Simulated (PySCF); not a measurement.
**Continuum solvent and chemical shifts**

Geometry (Å), atoms numbered from 1 in this order:
```xyz
24

C    -2.8185   -0.1208    0.6201
C    -2.0563   -1.2762   -0.0557
C    -1.0685   -0.5606   -0.9652
O    -0.7599    0.6426   -0.2629
Ga    0.8984    0.6266    1.1039
C     2.1843   -0.3893    0.0134
C     2.5147    0.0662   -1.3937
C     3.5310    0.2183   -0.3127
C    -1.9913    1.1263    0.2762
H    -3.8444   -0.0229    0.2373
H    -2.8815   -0.2716    1.7060
H    -2.7118   -1.9611   -0.6111
H    -1.5084   -1.8645    0.6942
H    -0.1252   -1.0908   -1.1468
H    -1.5211   -0.2907   -1.9359
H     1.0891    2.1952    1.1721
H     0.1325   -0.0993    2.2909
H     2.2114   -1.4770    0.1532
H     2.6928   -0.6971   -2.1582
H     2.0274    0.9679   -1.7802
H     4.4035   -0.4415   -0.3340
H     3.7506    1.2268    0.0528
H    -2.4834    1.7472   -0.4912
H    -1.7484    1.7624    1.1376
```

GIAO PBE0/pcSseg-1 in PySCF 2.14 on one PBE0-D3(BJ)/def2-SVP conformer, non-relativistic, equivalent nuclei averaged. Solvents enter as an IEF-PCM continuum (methanol with ε = 32.6, acetonitrile with ε = 35.7) around the gas-phase geometry. Shifts are referred to TMS, GaH4- computed in the same medium.

Gas phase, δ in ppm: C3/C9 71.0, C1/C2 25.2, C7/C8 3.7, C6 -3.8, Ga5 328.7, H16/H17 4.42, H14/H15/H23/H24 3.85, H10/H11/H12/H13 1.86, H19/H21 0.60, H20/H22 0.38, H18 -0.58. Dipole moment 4.35 D.

**Question.** How does each δ change in the continuum?

**Answer.** 
| atoms | environment | Δδ, methanol | Δδ, acetonitrile |
| --- | --- | --- | --- |
| C3/C9 | sp3 CH2 bonded to O | +1.5 | +1.5 |
| C1/C2 | sp3 CH2 in a ring | +0.8 | +0.8 |
| C7/C8 | three-membered-ring carbon | +0.1 | +0.2 |
| C6 | three-membered-ring carbon | +0.5 | +0.5 |
| Ga5 | Ga bonded to C, O, 2 H | -34.7 | -34.8 |
| H16/H17 | hydrogen on a Ga bonded to C, O | -0.39 | -0.39 |
| H14/H15/H23/H24 | hydrogen on an sp3 CH2 bonded to O | +0.09 | +0.09 |
| H10/H11/H12/H13 | hydrogen on an sp3 CH2 in a ring | +0.08 | +0.08 |
| H19/H21 | hydrogen on a three-membered-ring carbon | +0.08 | +0.08 |
| H20/H22 | hydrogen on a three-membered-ring carbon | -0.05 | -0.05 |
| H18 | hydrogen on a three-membered-ring carbon | +0.11 | +0.11 |

Changes are relative to the gas phase. The dipole moment becomes 5.36 D in methanol, 5.36 D in acetonitrile.

**Question.** Which of the listed nuclei move most (in ppm), and what does the model miss? (N and O are left out, as their reference compounds move with the solvent too.)

**Answer.** Ga5 (Ga bonded to C, O, 2 H, -34.8 ppm) in acetonitrile. A continuum only polarises the solute; specific hydrogen bonds, the anisotropy of aromatic solvents and changes of geometry or conformer are outside it.

Time and hardware: 3 timed runs behind this (PBE0/pcSseg-1 NMR shielding; inputs of 24 atoms) needed 54 to 58 s of wall time each, on one thread of Arm Neoverse V2. The hosts were shared, so the times are rough.
